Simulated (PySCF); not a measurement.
# Telling isomers of C$_{4}$H$_{9}$ClO$_{2}$Si$_{2}$ apart by NMR

PySCF 2.14.0 with density-fitted response routines calculation with shieldings: GIAO PBE0/pcSseg-1 and GFN2-xTB geometry; non-relativistic, fast rotation and ring inversion assumed for equivalent nuclei, no solvent model, one computed conformer.

Chemical shifts δ = σref − σ; $^{1}$H and $^{13}$C against TMS, all at this level. Where no couplings were computed, multiplicities follow the n + 1 count of equivalent neighbours, and m marks all less simple cases (inequivalent or close neighbours, rings, F or P nearby). Acid and N–H amide carbonyl carbons lie up to 10 ppm further downfield in solution (hydrogen bonding). Shifts are as computed. Against solution values, carbons near 30 ppm lie about +3 ppm off and those near 130 ppm about +5 ppm; carbons on Cl a further +6 ppm. Of 1211 compounds with measured shifts, 218 miss one by over three times the rms of a fit or turn the order of signals round; such compounds aren't used in these exercises. Carbons bonded to Cl come out too deshielded. OH and NH positions are gas-phase values without hydrogen bonding to other molecules.

(1) Tabulate the signals of `O=C(O)/C=C\[C@H](Cl)[SiH2][SiH3]`, `O=C(O)/C=C/[C@H](Cl)[SiH2][SiH3]`, `C=C[Si@]1(Cl)OCC[SiH2]O1`, `[SiH3]OCOC1=C([SiH2]Cl)C1` and their relative energies.

(2) What is the quickest way to tell C=C[Si@]1(Cl)OCC[SiH2]O1 from [SiH3]OCOC1=C([SiH2]Cl)C1?

(3) What is the quickest way to tell O=C(O)/C=C\[C@H](Cl)[SiH2][SiH3] from C=C[Si@]1(Cl)OCC[SiH2]O1?

(4) What is the quickest way to tell O=C(O)/C=C\[C@H](Cl)[SiH2][SiH3] from O=C(O)/C=C/[C@H](Cl)[SiH2][SiH3]?

Results:

(1) 
| SMILES | carbon types | δC | δH | E rel. (kcal/mol) |
| --- | --- | --- | --- | --- |
| O=C(O)/C=C\[C@H](Cl)[SiH2][SiH3] | 1×C 3×CH | 179.1, 175.8, 114.3, 53.1 | 7.81 (m, 1H), 6.31 (br s, 1H), 5.80 (d, 1H), 4.75 (m, 1H), 4.43 (m, 1H), 3.87 (m, 1H), 3.69 (m, 3H) | 108.2 |
| O=C(O)/C=C/[C@H](Cl)[SiH2][SiH3] | 1×C 3×CH | 170.7, 162.9, 121.2, 52.1 | 7.61 (m, 1H), 6.07 (br s, 1H), 5.86 (d, 1H), 4.22 (m, 1H), 4.19 (m, 1H), 4.01 (m, 1H), 3.58 (m, 3H) | 105.8 |
| C=C[Si@]1(Cl)OCC[SiH2]O1 | 1×CH 3×CH2 | 145.7, 140.3, 64.6, 18.5 | 6.43 (m, 1H), 6.26 (m, 1H), 6.15 (m, 1H), 5.41 (m, 1H), 5.29 (m, 1H), 4.69 (m, 1H), 4.57 (m, 1H), 1.56 (m, 1H), 0.49 (m, 1H) | 0.0 |
| [SiH3]OCOC1=C([SiH2]Cl)C1 | 2×C 2×CH2 | 167.1, 93.4, 77.4, 17.5 | 5.65 (s, 2H), 5.44 (s, 2H), 4.70 (s, 3H), 1.86 (s, 2H) | 119.0 |

Energies are electronic energies at PBE0/pcSseg-1 on these geometries, without zero-point or thermal terms, each for the one conformer computed, which needn't be the lowest.

(2) Both give the same number of carbon signals, but DEPT or the intensities differ. The first has an alkene CH at 140.3 ppm, the second an alkene carbon bearing oxygen (C) at 167.1 ppm. Their most deshielded carbons lie at 145.7 and 167.1 ppm. In the proton spectra the most deshielded non-exchanging signals are 6.43 (m, 1H) and 5.65 (s, 2H).

(3) Both give the same number of carbon signals, but DEPT or the intensities differ. The first has a carboxylic acid carbon (C) at 175.8 ppm, the second a terminal =CH2 carbon at 145.7 ppm. Their most deshielded carbons lie at 179.1 and 145.7 ppm. In the proton spectra the most deshielded non-exchanging signals are 7.81 (m, 1H) and 6.43 (m, 1H).

(4) Both give the same number of carbon signals, with the same numbers of each carbon type, so the positions decide. The first has a β carbon of a C=C–C=O unit (CH) at 179.1 ppm, the second a β carbon of a C=C–C=O unit (CH) at 162.9 ppm. Their most deshielded carbons lie at 179.1 and 170.7 ppm.

Timing: 4 timed runs behind this (PBE0/pcSseg-1 NMR shielding; inputs of 18 atoms) needed 53 to 98 s of wall time each, on one thread of Arm Neoverse N1 or Arm Neoverse V1. The hosts were shared with other jobs, which can slow a run.
